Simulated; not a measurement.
Reactions of CH7B2FSi, SMILES `BCB[SiH2]F`.

Calculated with an electronic-structure code (gas phase, PBE0-D4/def2-TZVP geometries, no zero-point term in ΔE). CCSD(T)/CBS is the MP2 limit (def2-TZVPP, def2-QZVPP) plus CCSD(T) − MP2 in def2-TZVPP, frozen cores. This one scheme is used for every species. DFT in def2-TZVPP. def2 core potentials past Kr. For Te outer-core shells are correlated without core-valence functions, which leaves a few kJ/mol of doubt a bond. Each species was taken in one conformer, which may not be the lowest.

```json
{"reaction": "`BCB[SiH2]F` + H₂Te → `F[SiH2][TeH]` + `BCB`", "CCSD(T)/CBS(def2) (kcal/mol)": "-19.5"}
{"reaction": "`BCB[SiH2]F` + `[SiH3]P` → `F[SiH2]P[SiH3]` + `BCB`", "CCSD(T)/CBS(def2) (kcal/mol)": "-11.2"}
{"reaction": "`BCB[SiH2]F` + `C=CCCl` → `BCB` + `C=C(CCl)[SiH2]F`", "CCSD(T)/CBS(def2) (kcal/mol)": "-5.7"}
{"reaction": "`BCB[SiH2]F` + CH₄ → `BCBC` + `F[SiH3]`", "CCSD(T)/CBS(def2) (kcal/mol)": "-5.3"}
{"reaction": "`BCB[SiH2]F` + `N#CO` → `BCOC#N` + `B[SiH2]F`", "CCSD(T)/CBS(def2) (kcal/mol)": "?"}
{"reaction": "`BCB[SiH2]F` + `O[SiH2][AlH2]` → `BCO[SiH2][AlH2]` + `B[SiH2]F`", "CCSD(T)/CBS(def2) (kcal/mol)": "31.0"}
{"reaction": "`BCB[SiH2]F` + `O=CO` → `O=CO[SiH2]F` + `BCB`", "CCSD(T)/CBS(def2) (kcal/mol)": "?"}
```

(1) Fill in the missing values. (Estimate.)

Largest T1 diagnostic: 0.016, for `O=CO`.

## Answers

(1) The calculation gave: `BCB[SiH2]F` + `N#CO` → `BCOC#N` + `B[SiH2]F`: +25.5 kcal/mol; `BCB[SiH2]F` + `O=CO` → `O=CO[SiH2]F` + `BCB`: -27.5 kcal/mol.

Wall-clock times of runs on species here (3 to 13 atoms): PBE0-D4/def2-TZVPP single point (18 runs), 0.25 to 6 s each on 2 to 4 threads, plus one NVIDIA H100 GPU for one of the runs; PBE0-D4/def2-TZVP vibrational analysis (16 runs), 1.5 s to 3.6 min each on 2 to 4 threads. They ran on various AMD EPYC, Arm Neoverse and Intel Xeon processors (where recorded). Some hosts and some GPUs were shared, and the program was a development build.
